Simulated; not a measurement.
Isolated molecules relaxed with PBE0-D4/def2-TZVP; ΔE leaves out vibrations. CCSD(T)/CBS adds triple-zeta CCSD(T) − MP2 to the extrapolated MP2 energy (def2 sets, frozen cores). This one scheme is used for every species. DFT in def2-TZVPP. B3LYP here is the variant with VWN-RPA as its local correlation; programs differ in this. One conformer a species, not always the lowest.

Reaction (formal exchange of groups at a B–O bond): `B[O][AlH][OH]` + `N#COCF` → `BOC#N` + `[OH][AlH][O]CF`

`B[O][AlH][OH]`:

Cartesian coordinates in Å:
```
B -1.698 -0.197 0.613
O -0.464 -0.254 0.113
Al 1.091 -0.357 -0.525
O 2.094 0.997 -0.553
H -1.877 -0.425 1.783
H -2.620 0.085 -0.108
H 1.614 -1.715 -1.096
H 1.860 1.864 -0.227
```

`N#COCF`:

Cartesian coordinates in Å:
```
N -0.110 -2.497 0.042
C -0.085 -1.415 -0.355
O -0.073 -0.222 -0.845
C -0.012 0.834 0.102
F 1.240 0.929 0.594
H -0.255 1.733 -0.461
H -0.705 0.638 0.924
```

`BOC#N`:

```xyz
6

B    -0.482    0.029   -0.872
O    -0.526    0.045    0.509
C     0.533   -0.030    1.239
N     1.444   -0.094    1.941
H     0.573   -0.057   -1.416
H    -1.543    0.106   -1.401
```

`[OH][AlH][O]CF`:

Cartesian coordinates in Å:
```
O 1.177 -1.419 1.234
Al -0.372 -1.283 0.581
O -0.869 0.050 -0.353
C -0.293 1.197 -0.781
F 1.024 1.289 -0.335
H 1.831 -0.734 1.095
H -1.433 -2.407 0.814
H -0.814 2.074 -0.380
H -0.250 1.234 -1.875
```

| level | ΔE (kcal/mol) |
| --- | --- |
| PBE-D4 | 1.0 |
| PBE0-D4 | 1.1 |
| B3LYP-D4 | 1.0 |
| CCSD/def2-TZVPP | 1.1 |
| CCSD(T)/def2-TZVPP | 1.2 |
| SCS-MP2/def2-QZVPP | 1.2 |
| HF/CBS(def2) | 1.5 |
| CCSD/CBS(def2) | 0.8 |

Question: What does CCSD(T)/CBS give? (An estimate is asked.)

Answer: the program gave: +0.9 kcal/mol. The listed levels differ from it by 0.1, 0.2, 0.1, 0.2, 0.3, 0.3, 0.6, -0.1 kcal/mol.

Largest T1 diagnostic among the species: 0.016.

CCSD(T)/CBS has its own doubt, a few kJ/mol and more with outer-core shells, so smaller differences from it don't rank the levels.

Wall-clock times of runs on species here (6 to 9 atoms): PBE-D4/def2-TZVPP single point (4 runs), 1.5 to 2.9 s each; B3LYP-D4/def2-TZVPP single point (4 runs), 2.1 to 4.8 s each; PBE0-D4/def2-TZVP relaxation (4 runs), 15 to 45 s each; PBE0-D4/def2-TZVP vibrational analysis (3 runs), 47 s to 2.4 min each. They ran on 2 threads of various AMD EPYC, Arm Neoverse and Intel Xeon processors. The hosts were shared, so the times are rough. The program was a development build.
